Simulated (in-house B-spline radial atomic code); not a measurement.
BHandHLYP excitations of Th4+

Method: BHandHLYP. Computed with an all-electron radial atomic-structure program (B-spline basis): linear response of the closed shell [Xe] 4f14 5d10 6s2 6p6 with the functional's adiabatic kernel; scalar-relativistic (spin-free one-electron X2C), finite nucleus, no spin-orbit coupling, no double excitations, S, P, D and F terms only; shells from n = 4 respond. Only terms of natural parity with L up to 3 were computed.

Spin-orbit coupling is strong here, so these LS terms don't match observed levels.

Command:
```bash
python run_td.py task.json out
```
Settings (radii: box in bohr, nucleus in fm):
```
Z                        90
electrons                86
configuration            [Xe] 4f14 5d10 6s2 6p6
hamiltonian              x2c
method                   bhandhlyp
box_radius               19.1
rms_radius               5.7848
intervals                70
```

Time taken, with all properties: 3.3 s on 1 thread of Intel(R) Xeon(R) 6975P-C (Granite Rapids) (shared host).

The lowest states, in the order of their Tamm-Dancoff energies; the method's threshold (minus the highest occupied level) is 58.38 eV. Labels give the largest channel, * marks a mixed state, and oscillator strengths are full-response dipole values. Semilocal kernels can invert the small singlet-triplet splittings of Rydberg terms. Energies in eV:

| state | full response | Tamm-Dancoff | oscillator strength |
| --- | --- | --- | --- |
| 6p → 5f 3D | ? | ? | - |
| 6p → 5f 1D | 22.164 | 22.412 | - |
| 6p → 6d 3P | ? | ? | - |
| 6p → 6d 3F | 22.903 | 23.015 | - |
| 6p → 6d 1F | 24.420 | 24.444 | - |
| 6p → 7s 3P | 26.287 | 26.296 | - |
| 6p → 7s 1P | 26.630 | 26.696 | 0.0243 |
| 6p → 6d 1P | 28.386 | 29.089 | 6.76 |
| 6p → 7p 3S | 32.30 | 32.32 | - |
| 6p → 7p 3D | 32.83 | 32.84 | - |

Problem. Where does 6p → 6d 3P lie?

Solution. At 22.540 eV in full response, 22.596 eV in Tamm-Dancoff.

Problem. Where does 6p → 5f 3D lie?

Solution. At 18.895 eV in full response, 18.948 eV in Tamm-Dancoff.

Problem. How large is the singlet-triplet splitting of 6p → 5f (D terms) in Tamm-Dancoff?

Solution. 3.46 eV, from the unrounded values.

Problem. What polarisabilities and dispersion coefficient does the method give?

Solution. Dipole 7.576 bohr³, quadrupole 28.09 bohr⁵, C6 54.06 hartree·bohr⁶ for two such species.
